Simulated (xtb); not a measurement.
The aim was a calculation of tin monoxide (OSn), singlet, at a GFN2-xTB geometry (such geometries of metal compounds can be far from the true shape) with GFN2-xTB with ALPB(water) in xtb 6.7.1.

Input for xtb:
```
$ xtb mol.xyz --gfn 2 --chrg 0 --uhf 0 --alpb water --json

# file mol.xyz
2

Sn   -0.00000000   -0.00000000   -0.47015093
O     0.00000000    0.00000000    2.93844338
```

It wrote (shortened):

```
   ID    Z sym.   atoms
    1   50 Sn     1
    2    8 O      2

           -------------------------------------------------
          |                Calculation Setup                |
           -------------------------------------------------

molecular fragmentation (1/2 indicates fragments):
12
# atoms in fragment 1/2:     1     1
 fragment masses (1/2) :      118.71       16.00
CMA distance (Bohr)    :   6.441
constraining FC (au)   :  0.0500

           -------------------------------------------------
          |                 G F N 2 - x T B                 |
           -------------------------------------------------

      * Solvation model:               ALPB
        Solvent                        water
        Parameter file                 internal GFN2-xTB/ALPB
        Dielectric constant                8.0200E+01
        Reference state                gsolv [1 M gas/solution]
        Free energy shift                  1.0808E-03 Eh       6.7819E-01 kcal/mol
        Temperature                        2.9815E+02 K
        Density                            1.0000E+00 kg/L
        Solvent mass                       1.8000E+01 g/mol
        Interaction kernel             P16
        Born radius scaling (c1)           1.4744E+00
        Born radii integrator          GBOBC
        Born offset                        0.0000E+00 a0       0.0000E+00 AA
        H-bond correction              true
        Ion screening                  false
        Surface tension                    1.0000E-05 Eh       1.5569E+01 dyn/cm
        Grid points                               230 per atom

          ...................................................
          :                      SETUP                      :
          :.................................................:
          :  # basis functions                  14          :
          :  # atomic orbitals                  13          :
          :  # shells                            5          :
          :  # electrons                        10          :
          :  max. iterations                   250          :
          :  Hamiltonian                  GFN2-xTB          :
          :  restarted?                      false          :
          :  GBSA solvation                   true          :
          :  PC potential                    false          :
          :  electronic temp.          300.0000000     K    :
          :  accuracy                    1.0000000          :
[...]
         :: total energy              -5.976216854634 Eh    ::
[...]
         6                         -0.2686647              -7.3107 (LUMO)
         7                         -0.2686647              -7.3107
         8                         -0.2671980              -7.2708
         9                         -0.2671980              -7.2708
        10                         -0.2670799              -7.2676
        11                         -0.2392949              -6.5115
        12                         -0.2392949              -6.5115
        13                         -0.1937782              -5.2730
      -------------------------------------------------------------
                  HL-Gap            0.0560169 Eh            1.5243 eV
             Fermi-level           -0.2967999 Eh           -8.0763 eV

     #   Z          covCN         q      C6AA      α(0)
     1  50 Sn       0.000     0.901   546.524    53.087
     2   8 O        0.000    -0.901    35.718     7.872

 Mol. C6AA /au·bohr⁶  :        832.604955
 Mol. C8AA /au·bohr⁸  :      81915.813093
 Mol. α(0) /au        :         60.959050

Wiberg/Mayer (AO) data.
largest (>0.10) Wiberg bond orders for each atom

 ---------------------------------------------------------------------------
     #   Z sym  total        # sym  WBO       # sym  WBO       # sym  WBO
 ---------------------------------------------------------------------------
     1  50 Sn   1.800 --     2 O    1.800
     2   8 O    1.800 --     1 Sn   1.800
 ---------------------------------------------------------------------------

Topologies differ in total number of bonds
Writing topology from bond orders to xtbtopo.mol

molecular dipole:
                 x           y           z       tot (Debye)
 q only:        0.000       0.000      -5.803
   full:       -0.000       0.000      -6.783      17.240
molecular quadrupole (traceless):
                xx          xy          yy          xz          yz          zz
 q only:       13.533       0.000      13.533       0.000       0.000     -27.067
  q+dip:       12.775       0.000      12.775      -0.000       0.000     -25.549
   full:       17.679      -0.000      17.679       0.000      -0.000     -35.357

           -------------------------------------------------
          | TOTAL ENERGY               -5.976216854634 Eh   |
          | GRADIENT NORM               0.066283948879 Eh/α |
          | HOMO-LUMO GAP               1.524298307353 eV   |
           -------------------------------------------------

normal termination of xtb
```

Task: Diagnose this run.

Result: Coordinates in bohr were typed where the program reads ångström. The run ends without an error, but with the wrong result: -5.97622 Eh against -6.19198 Eh for the correct input (135.4 kcal/mol). Signs: gap 1.52 eV in place of 4.11 eV; gradient norm 0.066 Eh/bohr in place of 0.014 Eh/bohr. Mend: convert the coordinates to ångström or declare the unit.
```diff
-Sn   -0.00000000   -0.00000000   -0.47015093
-O     0.00000000    0.00000000    2.93844338
+Sn    -0.00000000    -0.00000000    -0.24879316
+O      0.00000000     0.00000000     1.55495727
```
